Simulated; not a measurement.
Reaction (ligand exchange at a Zn–C bond): `CC[CH2][Zn][CH3]` + `[SiH3]N[SiH3]` → `[CH3][Zn][N]([SiH3])[SiH3]` + `CCC`

Isolated molecules relaxed with PBE0-D4/def2-TZVP; ΔE leaves out vibrations. CCSD(T)/CBS adds triple-zeta CCSD(T) − MP2 to the extrapolated MP2 energy (def2 sets, frozen cores). This one scheme is used for every species. DFT in def2-TZVPP. B3LYP here is the variant with VWN-RPA as its local correlation; programs differ in this. Scalar relativity is left out up to krypton. One conformer a species, not always the lowest.

```
             level  ΔE (kJ/mol)
         revPBE-D4        -75.8
           ωB97M-V        -78.2
          PBE-QIDH        -83.9
              BLYP        -73.8
             B3LYP        -77.2
           r2SCAN0        -83.6
     HF/def2-TZVPP        -92.4
SCS-MP2/def2-QZVPP        -87.3
```

Task: What does CCSD(T)/CBS give? (An estimate is asked.)

Result: the program gave: -84.4 kJ/mol. The listed levels differ from it by 8.6, 6.2, 0.5, 10.6, 7.2, 0.8, -8.0, -2.9 kJ/mol.

Largest T1 diagnostic among the species: 0.014.

From PBE to PBE0 (25 % exact exchange), in def2-TZVPP and without D4, ΔE moves by −4.1 kJ/mol. In def2-TZVPP, CCSD(T) changes the Hartree–Fock value by +7.5 kJ/mol (the triples alone add +0.2 kJ/mol) and MP2 changes it by +7.1 kJ/mol. The D4 term adds −3.7 kJ/mol with B3LYP and −2.1 kJ/mol with PBE0; it sums over pairs of atoms, weighted by their polarisabilities, and B3LYP, whose exchange is more repulsive, gets the larger term.

CCSD(T)/CBS has its own doubt, a few kJ/mol, so smaller differences from it don't rank the levels.

Wall times of runs on species here (10 to 15 atoms): revPBE-D4/def2-TZVPP single point (4 runs), 2 to 4.8 s each on 2 threads, plus one NVIDIA H100 GPU for 2 of the runs; PBE0-D4/def2-TZVP vibrational analysis (4 runs), 1.7 to 2.8 min each on 2 threads, plus one NVIDIA H100 GPU for 2 of the runs. The processor was AMD EPYC 7R13 (where recorded). Some hosts and some GPUs were shared with other jobs. The program was a development build.
